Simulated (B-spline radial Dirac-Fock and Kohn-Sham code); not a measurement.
Characteristic X-ray lines: Ds³⁸⁺

System: Ds³⁸⁺ in the configuration [Xe] 4f14 5d4 (predicted ground configuration).

The run's input, task.json:

```json
{"items": [{
  "Z": 110,
  "q": 38,
  "cfg": [[1, 0, 2], [2, 0, 2], [2, 1, 6], [3, 0, 2], [3, 1, 6], [3, 2, 10], [4, 0, 2], [4, 1, 6], [4, 2, 10], [4, 3, 14], [5, 0, 2], [5, 1, 6], [5, 2, 4]],
  "A": 282,
  "rrms": 6.0522,
  "do": ["binding"]
}]}
```

Launch: `python xray_run.py task.json out`

Model: relaxed Dirac-Fock hole states (ΔSCF) with Breit and QED corrections and a finite nucleus. Program: an atomic code on a B-spline grid. A line energy is the difference of two single-hole energies; the list is a selection of electric-dipole transitions between resolved j subshells. Electron correlation is not included.

| line | energy (eV) | wavelength (Å) |
| --- | --- | --- |
| K-O3 | 181455.4 | 0.068328 |
| K-O2 | 181233.5 | 0.068411 |
| Kβ2' (K-N3) | 179836.3 | 0.068943 |
| Kβ2'' (K-N2) | 179156.5 | 0.069204 |
| Kβ1 (K-M3) | 174655.5 | 0.070988 |
| Kβ3 (K-M2) | 172308.1 | 0.071955 |
| Kα1 (K-L3) | 155596.7 | 0.079683 |
| Kα2 (K-L2) | 145940.4 | 0.084955 |
| Lγ4 (L1-O3) | 36589.1 | 0.33886 |
| L1-O2 | 36367.2 | 0.34092 |
| L2-O1 | 35177.0 | 0.35246 |
| Lγ3 (L1-N3) | 34970.0 | 0.35454 |

Values without a named source are computed, but for edge energies of neutral atoms, which are taken from tables.
